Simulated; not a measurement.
A nudged elastic band was laid between two geometries of BH8NSSi3 (14 atoms, charge 0, multiplicity 1).

Level of theory: RKS B3LYP-D4/def2-SVP.

```
movable images  : 5
climbing image  : yes
spring          : 5.0 eV/Å²
optimiser       : quadratic models (default)
start path      : IDPP
force threshold : 0.03 eV/Å
iteration limit : 39
end points      : relaxed
```

Image 0:

```xyz
14
Properties=species:S:1:pos:R:3
N 0.497 -1.810 -0.522
Si 1.300 -1.146 0.878
Si 0.112 0.853 1.193
Si -0.269 1.824 -0.916
B -1.916 0.659 -0.766
S -2.016 0.194 0.974
H -0.478 -2.086 -0.433
H 0.996 -2.458 -1.125
H 1.322 -2.010 2.105
H 2.717 -0.883 0.486
H 0.351 1.598 2.466
H 0.751 1.671 -1.995
H -0.612 3.275 -0.784
H -2.767 0.289 -1.533
```

Image 6:

```xyz
14
Properties=species:S:1:pos:R:3
N 0.768 -1.810 -0.624
Si 1.392 -1.097 0.833
Si 0.121 0.844 1.248
Si -0.470 1.725 -0.854
B -2.007 0.441 -0.569
S -1.971 0.050 1.189
H 1.092 -1.519 -1.540
H -0.156 -2.226 -0.662
H 1.293 -2.071 1.960
H 2.822 -0.747 0.588
H 0.391 1.651 2.478
H 0.487 1.610 -1.998
H -0.913 3.150 -0.748
H -2.863 -0.029 -1.273
```

Task: What changes between the two ends?

Result: No bond is made or broken. The dihedral H7–N1–Si2–Si3 goes from -65 to 86°.

Task: What energy profile does the band end with?

Result: The run converged. The highest image is number 3 of 0 to 6, 2.2 kcal/mol above the first end and 1.5 kcal/mol above the last; the last end lies 0.7 kcal/mol above the first. A vibrational analysis at the climbing image gives one clearly imaginary mode, 261i cm⁻¹: a first-order saddle point.

```
image  path coordinate (Å)  energy (kcal/mol)  dihedral H7–N1–Si2–Si3 (°)
    0                 0.00                0.0                         -65
    1                 0.62                0.2                         -59
    2                 1.24                0.9                         -42
    3                 1.86                2.2                          11
    4                 2.77                1.5                          56
    5                 3.66                1.2                          59
    6                 4.56                0.7                          86
```

Task: What is the geometry of the highest image?

Result: 
```xyz
14
Properties=species:S:1:pos:R:3
N 0.864 -2.000 -0.568
Si 1.487 -1.167 0.813
Si 0.082 0.694 1.095
Si -0.573 1.831 -0.864
B -2.277 0.786 -0.512
S -2.042 -0.013 1.078
H 0.165 -1.597 -1.180
H 1.295 -2.826 -0.968
H 1.493 -2.035 2.031
H 2.891 -0.660 0.657
H 0.389 1.445 2.351
H 0.221 1.566 -2.104
H -0.696 3.311 -0.694
H -3.312 0.636 -1.107
```

Task: What are the harmonic wavenumbers there?

Result: 261i, 30, 55, 89, 115, 171, 220, 315, 363, 411, 434, 478, 491, 557, 609, 651, 682, 719, 733, 738, 761, 793, 859, 897, 926, 992, 1000, 1538, 2152, 2183, 2192, 2195, 2203, 2631, 3591, 3689 cm⁻¹.

The band took 17 iterations and about 18 core-minutes.

The run took 8.9 min on 2 threads of Arm Neoverse V1 (shared host), peak memory 0.4 GiB.
